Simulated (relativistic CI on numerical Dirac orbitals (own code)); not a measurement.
# Line list: Forbidden lines, Lr17+

Calculated at this level of theory: Dirac-Coulomb-Breit CI, KLI orbitals optimised for each configuration, model QED, unscaled Slater integrals (own radial code, finite nucleus).

CI space (outside the closed core [Xe] 4f14 5d10): 5f6.6s2, 5f5.6s2.6p, 5f8, 5f6.6s.6p, 5f7.6s, 5f5.6s2.7s, 5f5.6s2.7p, 5f5.6s2.8s, 5f4.6s2.7s2, 5f3.6s2.6p.7s2, 5f4.6s.6p.7s2, 5f3.6s2.7s2.7p, 5f3.6s2.7s2.8s. Double excitations out of closed p, d and f shells are left out; levels of such configurations are missing from the list, as are those of other unlisted configurations, and high levels can miss mixing partners.

```csv
λ vac (nm),Lower,Upper,Type,A (s⁻¹),log gf
251.28,5f5.6s2.6p 5H_3 [2],5f5.6s2.6p 5D_2 [21],M1,4.27e+01,-6.69
252.77,5f6.6s2 5D_1 [3],5f6.6s2 3F_2 [26],M1,3.51e+02,-5.77
267.57,5f5.6s2.6p 5H_3 [2],5f5.6s2.6p 5G_4 [18],M1,1.56e+02,-5.82
302.11,5f5.6s2.6p 7I_4 [5],5f5.6s2.6p 5H_5 [31],M1,3.11e+02,-5.33
306.98,5f5.6s2.6p 5G_2 [4],5f5.6s2.6p 5D_1 [23],M1,1.22e+02,-6.29
308.27,5f5.6s2.6p 7I_4 [5],5f5.6s2.6p 5H_3 [29],M1,1.96e+02,-5.71
309.78,5f5.6s2.6p 5H_3 [2],5f5.6s2.6p 5G_3 [13],M1,1.73e+02,-5.76
318.67,5f6.6s2 7F_2 [6],5f6.6s2 7F_1 [28],M1,3.70e+02,-5.77
321.92,5f5.6s2.6p 5G_3 [7],5f5.6s2.6p 5H_3 [29],M1,4.10e+02,-5.35
340.61,5f6.6s2 7F_2 [6],5f6.6s2 3F_2 [26],M1,6.10e+01,-6.28
347.39,5f5.6s2.6p 5G_2 [4],5f5.6s2.6p 5D_2 [21],M1,2.96e+02,-5.57
367.36,5f5.6s2.6p 7I_4 [5],5f5.6s2.6p 5G_4 [24],M1,4.88e+01,-6.05
369.99,5f6.6s2 5D_1 [3],5f6.6s2 7F_0 [16],M1,1.15e+03,-5.63
375.95,5f5.6s2.6p 7G_2 [8],5f5.6s2.6p 5H_3 [29],M1,1.33e+02,-5.71
429.75,5f5.6s2.6p 5H_3 [2],5f5.6s2.6p 7G_2 [8],M1,8.81e+01,-5.91
470.13,5f5.6s2.6p 5G_2 [4],5f5.6s2.6p 5G_3 [13],M1,2.19e+02,-5.29
531.79,5f5.6s2.6p 5H_3 [2],5f5.6s2.6p 5G_3 [7],M1,1.06e+02,-5.50
538.52,5f5.6s2.6p 5G_3 [7],5f5.6s2.6p 5G_4 [18],M1,2.15e+02,-5.08
573.72,5f5.6s2.6p 5H_3 [2],5f5.6s2.6p 7I_4 [5],M1,2.91e+02,-4.89
687.06,5f6.6s2 7F_0 [16],5f6.6s2 7F_1 [28],M1,7.63e+01,-5.79
707.28,5f6.6s2 5D_0 [1],5f6.6s2 5D_1 [3],M1,1.50e+02,-5.47
771.14,5f6.6s2 7F_5 [15],5f6.6s2 7F_5 [27],M1,2.47e+01,-5.61
808.35,5f5.6s2.6p 5G_3 [13],5f5.6s2.6p 5G_4 [24],M1,9.56e+01,-5.07
821.86,5f6.6s2 5G_6 [14],5f6.6s2 7F_6 [25],M1,7.94e+01,-4.98
920.46,5f6.6s2 7F_5 [15],5f6.6s2 7F_6 [25],M1,1.56e+01,-5.59
925.01,5f5.6s2.6p 7I_4 [5],5f5.6s2.6p 7I_5 [11],M1,9.40e+01,-4.88
980.20,5f6.6s2 5D_1 [3],5f6.6s2 7F_2 [6],M1,6.50e+01,-5.33
1282.9,5f5.6s2.6p 5G_2 [4],5f5.6s2.6p 5G_3 [7],M1,1.28e+01,-5.66
1409.5,5f5.6s2.6p 7I_5 [11],5f5.6s2.6p 5I_6 [17],M1,1.92e+01,-5.13
1411.4,5f6.6s2 7F_2 [6],5f6.6s2 7F_3 [10],M1,2.42e+01,-5.30
```

Terms are leading LS components. Brackets give the number of a level in order of energy, since labels repeat. The list gives strong lines, with weight on those to low levels, among the lowest 400 of 9657 levels, so that lines to higher ones, which can be the strongest, are missing. Levels whose partners in the same complex of configurations lie outside the list can be far off, and so can their lines. Rates are taken at the computed energies, electric ones in the length gauge.

At this charge transitions that keep the count of f electrons are usually good to a few per cent. Terms inside the open d or f shell come out 10 to 20 % too wide with unscaled integrals. Levels that differ in their count of f electrons can be misplaced by several ten thousand cm⁻¹, since the correlation energy of f electrons is missing or only estimated; rates across such gaps can be off by orders of magnitude.

LS names give the leading component of a level, which can be under half, so a name can repeat, a term be missing and a line seem to break the LS rules.

The run behind this took 17 s on one thread of Arm Neoverse V1. The host was shared with other jobs, which can slow a run.
